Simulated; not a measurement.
`C[SiH](F)[SiH2]F` + `O[SiH2][SiH3]` → `F[SiH2]O[SiH2][SiH3]` + `C[SiH2]F`  (cleavage of the Si–Si bond)

Calculated with an electronic-structure code (gas phase, PBE0-D4/def2-TZVP geometries, no zero-point term in ΔE). CCSD(T)/CBS is the MP2 limit (def2-TZVPP, def2-QZVPP) plus CCSD(T) − MP2 in def2-TZVPP, frozen cores. One conformer a species, not always the lowest.

| species | MP2/def2-QZVPP energy (Eh) |
| --- | --- |
| `C[SiH](F)[SiH2]F` | -819.39932 |
| `O[SiH2][SiH3]` | -656.87301 |
| `F[SiH2]O[SiH2][SiH3]` | -1046.41566 |
| `C[SiH2]F` | -429.91817 |

**Question.** Work out ΔE.

**Answer.** ΔE = (-1046.41566) + (-429.91817) − (-819.39932) − (-656.87301) = -0.06150 Eh = -161.5 kJ/mol. CCSD(T)/CBS gives -152.6 kJ/mol.

Largest T1 diagnostic among the species: 0.012.

In def2-TZVPP, CCSD(T) changes the Hartree–Fock value by +21.3 kJ/mol (the triples alone add +2.9 kJ/mol) and MP2 changes it by +13.9 kJ/mol. From PBE to PBE0 (25 % exact exchange), in def2-TZVPP and without D4, ΔE moves by −11.0 kJ/mol.

Wall-clock times of runs on species here: PBE0-D4/def2-TZVP vibrational analysis (3 runs), 59 s to 2.2 min each. They ran on 2 to 4 threads of AMD EPYC 7R13 or Arm Neoverse V1. Shared hosts; development build.
